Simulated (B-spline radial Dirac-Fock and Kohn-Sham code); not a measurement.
Calculated with an atomic code on a B-spline grid, using Dirac-Fock orbitals of the configuration average with a finite nucleus.

**Question.** This computed X-ray form factor belongs to an atom or ion in its tabulated ground configuration. Which?

```csv
sin θ/λ (Å⁻¹),f₀
0.1,12.985
0.35,12.821
0.45,12.707
0.5,12.641
0.8,12.120
1.1,11.437
2,9.074
3,6.932
6,3.299
```

**Answer.** Er⁵⁵⁺, with 13 electrons in [Ne] 3s2 3p1. f₀ tends to the number of electrons as s goes to zero, which the first rows give only roughly, and the rate of fall reflects the nuclear charge, 68.

**Question.** This computed X-ray form factor belongs to an atom or ion in its tabulated ground configuration. Which?

```
sin θ/λ (Å⁻¹)     f₀
         0.15  9.995
          0.2  9.991
          0.3  9.981
         0.35  9.973
          0.4  9.965
         0.45  9.956
          0.8  9.863
            1  9.787
            2  9.183
```

**Answer.** Th⁸⁰⁺, with 10 electrons in [He] 2s2 2p6. f₀ tends to the number of electrons as s goes to zero, which the first rows give only roughly, and the rate of fall reflects the nuclear charge, 90.

**Question.** This computed X-ray form factor belongs to an atom or ion in its tabulated ground configuration. Which?

```
sin θ/λ (Å⁻¹)      f₀
         0.05  21.994
         0.08  21.984
          0.1  21.974
          0.2  21.898
         0.32  21.739
         2.72  10.990
         3.44   8.443
         4.37   6.510
         5.54   5.271
```

**Answer.** Rn⁶⁴⁺, with 22 electrons in [Ar] 3d4. f₀ tends to the number of electrons as s goes to zero, which the first rows give only roughly, and the rate of fall reflects the nuclear charge, 86.

**Question.** This computed X-ray form factor belongs to an atom or ion in its tabulated ground configuration. Which?

```csv
sin θ/λ (Å⁻¹),f₀
0.1,37.616
0.15,36.049
0.25,32.005
0.7,18.548
0.8,16.890
0.9,15.370
1,13.942
2.5,5.044
3.5,3.495
```

**Answer.** Ru⁵⁺, with 39 electrons in [Kr] 4d3. f₀ tends to the number of electrons as s goes to zero, which the first rows give only roughly, and the rate of fall reflects the nuclear charge, 44.
